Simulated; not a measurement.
Cs2+, 53 electrons, occupied as [Kr] 4d10 5s2 5p5 (the NIST ground configuration).

All-electron calculation, Dirac Kohn-Sham, BLYP, spin-unpolarised, spherical densities, point nucleus; open shells fill j = l - 1/2 first. Program: a radial shooting solver on a logarithmic mesh with Libxc functionals.

Energy parts (eV):
part                      energy
total                 -211976.52
kinetic                225764.58
electron-nucleus      -514578.13
Hartree                 82086.00
exchange-correlation    -5248.98

Orbitals (lengths in bohr, moments of r in powers of bohr; r(max) is where P^2 peaks):
orbital  occ.  eigenvalue (eV)      <r^4>      <r>   r(max)
1s1/2       2        -35793.87  2.245e-06  0.02611  0.01678
2s1/2       2        -5626.758  0.0003767   0.1117  0.09502
2p1/2       2        -5294.731  0.0002391  0.09402  0.07269
2p3/2       4        -4942.293  0.0002912  0.09991  0.07766
3s1/2       2        -1182.828    0.01585   0.2987   0.2727
3p1/2       2        -1044.144    0.01496   0.2887   0.2592
3p3/2       4        -976.6207    0.01740   0.3005   0.2702
3d3/2       4        -732.8641    0.01380   0.2714   0.2185
3d5/2       6        -718.5261    0.01447   0.2751   0.2216
4s1/2       2        -236.5713     0.4345   0.6946   0.6427
4p1/2       2        -186.8089     0.5270   0.7204   0.6564
4p3/2       4        -172.9960     0.6124   0.7480   0.6806
4d3/2       4         -92.0867      1.070   0.8299   0.7158
4d5/2       6         -89.7934      1.125   0.8403   0.7240
5s1/2       2         -42.3509      15.77    1.705    1.529
5p1/2       2         -29.7680      27.63    1.938    1.697
5p3/2       3         -27.9455      32.52    2.019    1.766

The highest occupied level is 5p3/2 at -27.945 eV. For comparison, the ionisation energy in NIST's Atomic Spectra Database is 33.195 eV (semi-empirical). In exact Kohn-Sham theory the highest level is minus the ionisation energy, but local and semilocal functionals leave it too shallow, through self-interaction and a potential that decays too fast; potentials with the right tail come closer.

Beside tabulated values, note that spin-unpolarised runs miss the spin-polarisation part of the exchange energy of open shells.

The run behind this took 0.18 s of wall time on one thread (processor not recorded).
